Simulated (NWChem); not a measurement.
System: C3H5BO2; SMILES CB1OC=CO1

The following NWChem deck was run.

```
start job
memory heap 200 mb stack 900 mb global 1100 mb
geometry units angstroms
  C     -2.242768    -0.087846     0.185609
  B     -0.671280    -0.025151     0.059867
  O      0.197787    -1.061750     0.330633
  C      1.443432    -0.581849     0.083153
  C      1.359563     0.690870    -0.321601
  O      0.056866     1.072794    -0.347715
  H     -2.547333    -0.633137     1.073960
  H     -2.676497     0.906122     0.226929
  H     -2.679743    -0.600916    -0.667790
  H      2.279779    -1.234085     0.232267
  H      2.105916     1.404147    -0.606695
end
basis spherical
  * library def2-svp
end
dft
  xc pbe0
  iterations 150
end
driver
  maxiter 120
end
task dft optimize
task dft freq
```

NWChem printed, in part:

```
             Northwest Computational Chemistry Package (NWChem) 7.3.0
             --------------------------------------------------------

 C1  symmetry detected

                             Geometry "geometry" -> ""
                             -------------------------

 Output coordinates in angstroms (scale by  1.889725989 to convert to a.u.)

  No.       Tag          Charge          X              Y              Z
 ---- ---------------- ---------- -------------- -------------- --------------
    1 C                    6.0000     0.00079437     2.21849418    -0.00112382
    2 B                    5.0000     0.00008491     0.64074746     0.00444547
    3 O                    8.0000    -1.12212666    -0.16160337     0.00257225
    4 C                    6.0000    -0.66881302    -1.44131897    -0.00161118
    5 C                    6.0000     0.66934744    -1.44121695    -0.00180537
    6 O                    8.0000     1.12204191    -0.16113302     0.00269078
    7 H                    1.0000    -0.76737623     2.61697955     0.65491958
    8 H                    1.0000     0.96085454     2.61497668     0.31333870
    9 H                    1.0000    -0.20184306     2.60268228    -0.99802673
   10 H                    1.0000    -1.38661220    -2.23623023    -0.00348570
   11 H                    1.0000     1.38725757    -2.23600396    -0.00383514

 Effective nuclear repulsion energy (a.u.)     219.8166477159

                                Z-matrix (autoz)
                                --------

 Units are Angstrom for bonds and degrees for angles

      Type          Name      I     J     K     L     M      Value
      ----------- --------  ----- ----- ----- ----- ----- ----------
    1 Stretch                  1     2                       1.57776
    2 Stretch                  1     7                       1.08594
    3 Stretch                  1     8                       1.08527
    4 Stretch                  1     9                       1.08742
    5 Stretch                  2     3                       1.37954
    6 Stretch                  2     6                       1.37906
    7 Stretch                  3     4                       1.35764
    8 Stretch                  4     5                       1.33816
    9 Stretch                  4    10                       1.07104
   10 Stretch                  5     6                       1.35778
   11 Stretch                  5    11                       1.07102
   12 Bend                     1     2     3               125.58887
   13 Bend                     1     2     6               125.52763
   14 Bend                     2     1     7               111.37658
   15 Bend                     2     1     8               111.38943
   16 Bend                     2     1     9               110.88253
   17 Bend                     2     3     4               106.05822
   18 Bend                     2     6     5               106.07829
   19 Bend                     3     2     6               108.88213
   20 Bend                     3     4     5               109.50123
   21 Bend                     3     4    10               118.41267
   22 Bend                     4     5     6               109.48008
   23 Bend                     4     5    11               132.08623
   24 Bend                     5     4    10               132.08608
   25 Bend                     6     5    11               118.43366
   26 Bend                     7     1     8               108.46114
   27 Bend                     7     1     9               107.00022
   28 Bend                     8     1     9               107.54251
   29 Torsion                  1     2     3     4         179.53429
   30 Torsion                  1     2     6     5        -179.52299
   31 Torsion                  2     3     4     5           0.02356
   32 Torsion                  2     3     4    10         179.98836
   33 Torsion                  2     6     5     4          -0.05475
   34 Torsion                  2     6     5    11        -179.99957
   35 Torsion                  3     2     1     7          40.79263
   36 Torsion                  3     2     1     8         162.02594
   37 Torsion                  3     2     1     9         -78.24494
   38 Torsion                  3     2     6     5           0.06928
   39 Torsion                  3     4     5     6           0.01984
   40 Torsion                  3     4     5    11         179.95445
   41 Torsion                  4     3     2     6          -0.05767
   42 Torsion                  6     2     1     7        -139.68177
   43 Torsion                  6     2     1     8         -18.44845
   44 Torsion                  6     2     1     9         101.28066
   45 Torsion                  6     5     4    10        -179.93844
   46 Torsion                 10     4     5    11          -0.00382

                           NWChem Geometry Optimization
                           ----------------------------

 maximum gradient threshold         (gmax) =   0.000450
 rms gradient threshold             (grms) =   0.000300
 maximum cartesian step threshold   (xmax) =   0.001800
 rms cartesian step threshold       (xrms) =   0.001200
 fixed trust radius                (trust) =   0.300000
 source of zmatrix                         =   autoz

          -------------------
          Energy Minimization
          -------------------

 Using diagonal initial Hessian
 Scaling for Hessian diagonals: bonds = 1.00  angles = 0.25  torsions = 0.10

          --------
          Step   0

[...]

      ----------------------
      Optimization converged
      ----------------------

  Step       Energy      Delta E   Gmax     Grms     Xrms     Xmax
  ---- ---------------- -------- -------- -------- -------- --------
@    8    -292.15932544 -2.2D-07  0.00004  0.00001  0.00024  0.00059
                                     ok       ok       ok       ok

                                Z-matrix (autoz)
                                --------

 Units are Angstrom for bonds and degrees for angles

[...]

 Rotational Constants
 --------------------
 A=   0.288344 cm-1  (  0.414853 K)
 B=   0.115485 cm-1  (  0.166154 K)
 C=   0.083750 cm-1  (  0.120495 K)

 Temperature                      =   298.15K
 frequency scaling parameter      =   1.0000

 Zero-Point correction to Energy  =   52.500 kcal/mol  (  0.083665 au)
 Thermal correction to Energy     =   56.083 kcal/mol  (  0.089374 au)
 Thermal correction to Enthalpy   =   56.675 kcal/mol  (  0.090317 au)

 Total Entropy                    =   77.892 cal/mol-K
   - Translational                =   39.182 cal/mol-K (mol. weight =  84.0383)
   - Rotational                   =   25.850 cal/mol-K (symmetry #  =        1)
   - Vibrational                  =   12.860 cal/mol-K

 Cv (constant volume heat capacity) =   19.516 cal/mol-K
   - Translational                  =    2.979 cal/mol-K
   - Rotational                     =    2.979 cal/mol-K
   - Vibrational                    =   13.557 cal/mol-K

[normal modes left out]

 ----------------------------------------------------------------------------
 Normal Eigenvalue ||           Projected Infra Red Intensities
  Mode   [cm**-1]  || [atomic units] [(debye/angs)**2] [(KM/mol)] [arbitrary]
 ------ ---------- || -------------- ----------------- ---------- -----------
    1       -0.000 ||    0.000029           0.001         0.028       0.013
    2       -0.000 ||    0.000090           0.002         0.087       0.040
    3       -0.000 ||    0.000049           0.001         0.048       0.022
    4        0.000 ||    0.000001           0.000         0.001       0.000
    5        0.000 ||    0.000191           0.004         0.186       0.086
    6        0.000 ||    0.000041           0.001         0.040       0.019
    7       19.797 ||    0.000321           0.007         0.313       0.144
    8      215.572 ||    0.004009           0.092         3.908       1.800
    9      283.326 ||    0.002188           0.050         2.133       0.982
   10      574.283 ||    0.010342           0.239        10.082       4.644
   11      597.869 ||    0.002739           0.063         2.670       1.230
   12      603.105 ||    0.000117           0.003         0.114       0.052
   13      767.017 ||    0.051982           1.199        50.675      23.344
   14      841.380 ||    0.000556           0.013         0.542       0.249
   15      858.695 ||    0.000200           0.005         0.195       0.090
   16      860.983 ||    0.000003           0.000         0.003       0.002
   17      905.087 ||    0.013945           0.322        13.594       6.262
   18      907.123 ||    0.033795           0.780        32.945      15.176
   19     1121.714 ||    0.037076           0.855        36.143      16.649
   20     1130.901 ||    0.010211           0.236         9.954       4.586
   21     1192.033 ||    0.054723           1.263        53.347      24.574
   22     1208.324 ||    0.051062           1.178        49.778      22.931
   23     1280.332 ||    0.050529           1.166        49.258      22.691
   24     1388.633 ||    0.047603           1.098        46.406      21.377
   25     1419.620 ||    0.270060           6.230       263.268     121.276
   26     1438.139 ||    0.023279           0.537        22.694      10.454
   27     1442.814 ||    0.046864           1.081        45.685      21.045
   28     1679.549 ||    0.010591           0.244        10.325       4.756
   29     3065.725 ||    0.000787           0.018         0.767       0.353
   30     3152.083 ||    0.003010           0.069         2.934       1.352
   31     3183.196 ||    0.003357           0.077         3.272       1.507
   32     3289.602 ||    0.003580           0.083         3.490       1.608
   33     3315.107 ||    0.001524           0.035         1.486       0.685
 ----------------------------------------------------------------------------
```

Level: PBE0/def2-SVP.
